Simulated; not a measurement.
`[CH3][Al]([CH3])[CH2]F` + `OBCl` → `[CH3][Al]([CH3])[O]BCl` + `CF`  (ligand exchange at the Al–C bond)

Gas-phase electronic energies from the program, PBE0-D4/def2-TZVP geometries. CCSD(T)/CBS is the MP2 limit (def2-TZVPP, def2-QZVPP) plus CCSD(T) − MP2 in def2-TZVPP, frozen cores. This one scheme is used for every species. DFT in def2-TZVPP. Each species was taken in one conformer, which may not be the lowest. Close contacts that the SMILES don't draw, and that count in the energies: Cl···Al 2.55 Å in `[CH3][Al]([CH3])[O]BCl`.

```csv
level,ΔE (kcal/mol)
ωB97X-V,-43.7
HF/CBS(def2),-44.4
```

What does CCSD(T)/CBS give? (Best estimate.)

The calculation gave: -45.1 kcal/mol. The listed levels differ from it by 1.4, 0.7 kcal/mol.

Largest T1 diagnostic among the species: 0.012.

The D4 term adds −2.0 kcal/mol with B3LYP and −1.1 kcal/mol with PBE0; it sums over pairs of atoms, weighted by their polarisabilities, and B3LYP, whose exchange is more repulsive, gets the larger term. From PBE to PBE0 (25 % exact exchange), in def2-TZVPP and without D4, ΔE moves by −1.4 kcal/mol.

B3LYP here is the variant with VWN-RPA as its local correlation; programs differ in this.

CCSD(T)/CBS has its own doubt, a few kJ/mol and more with outer-core shells, so smaller differences from it don't rank the levels.

Wall-clock times of runs on species here (5 to 13 atoms): PBE0-D4/def2-TZVPP single point (4 runs), 0.55 to 2.6 s each on 2 to 4 threads, plus one NVIDIA H100 GPU for one of the runs; CCSD(T)/def2-QZVPP single point (2 runs), 16 s to 4.8 min each on 2 threads. They ran on AMD EPYC 7R13 or Arm Neoverse V2 (where recorded). Some hosts and some GPUs were shared, and the program was a development build.
